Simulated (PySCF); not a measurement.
All values below come from B3LYP-D3(BJ)/def2-TZVP // M06-2X/def2-TZVP (PySCF). Isolated molecules, 0 K electronic values unless said otherwise. One relaxed conformer stands for a flexible species; it need not be the lowest. B3LYP has the VWN-RPA correlation part, as in Gaussian. Excitations are Tamm–Dancoff values on a coarser integration grid. The basis has no diffuse functions, so Rydberg states are missing or too high.

Reference species (SMILES): `COC#C` (neutral, multiplicity 1).

```json
{
  "S1 excitation (TDA)": "6.34 eV",
  "S1–T1 gap (TDA)": "0.57 eV"
}
```

Changed species: `C#CCO`.

Predict the effect on the S1 excitation (TDA) and S1–T1 gap (TDA).

the S1 excitation (TDA) falls by 0.07 eV, to 6.27 eV; the S1–T1 gap (TDA) rises by 0.28 eV, to 0.85 eV.
